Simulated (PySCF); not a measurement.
Simulated C 1s region for Si(tBu)H3, `[H][Si]([H])([H])C(C)(C)C`, binding energy against the vacuum level.

Every computed line was given a Gaussian of 0.4 eV full width at half maximum and an area set by the number of equivalent atoms; the highest printed point is 100. Computed, not measured: PySCF 2.14.0, delta-SCF UKS SCAN, pcX-2 on the ionised atom, pcseg-1 elsewhere, spin-free X2C.

binding energy (eV), intensity and a bar:
```
    289.7          0 
    289.8          2 
    289.9          6 ##
    290.0         16 #####
    290.1         32 ##########
    290.2         52 ################
    290.3         76 #######################
    290.4         97 #############################
    290.5        100 ##############################
    290.6         78 #######################
    290.7         44 #############
    290.8         18 #####
    290.9          5 #
    291.0          1
```

Problem. Count the maxima, the lines and the sites behind this envelope.

Solution. The curve has 1 maximum (at 290.5 eV). Under it lie 2 lines from 2 inequivalent carbon sites. At this width some lines have no maximum of their own.

Problem. Decompose the envelope and assign each component. Bonds: Si1–C2, C2–C3, C2–C4, C2–C5. Hydrogens: H15, H16, H17 on Si1; H6, H7, H8 on C3; H9, H10, H11 on C4; H12, H13, H14 on C5.

Solution. 
```
position (eV)  relative area  line     atoms                  environment
       290.21              1  C 1s        C2  carbon bonded to 3 C and Si
       290.49              3  C 1s  C3/C4/C5   carbon bonded to C and 3 H
```

Problem. What are the centre and the root-mean-square width of the whole band?

Solution. The area-weighted mean of the lines is 290.42 eV. Their own spread about it is 0.12 eV (rms) and each Gaussian has σ = 0.4/2.355 = 0.17 eV; the variances add, which gives 0.21 eV.

Lowest listed C 1s: C2, bonded to 3 C and Si. Highest, 0.28 eV above it: C3/C4/C5, bonded to C and 3 H.

The curve has no shake-up lines and no vibrational structure. Atoms equivalent by their bonding share one computed value, that of the first of them. Isolated species at its PBE0-D3(BJ)/def2-SVP geometry, gas phase.

The PySCF run behind this (17 atoms in its input) took 43 s of wall time on one thread of Arm Neoverse V1, with a peak memory of 0.58 GiB. The host was shared with other jobs.
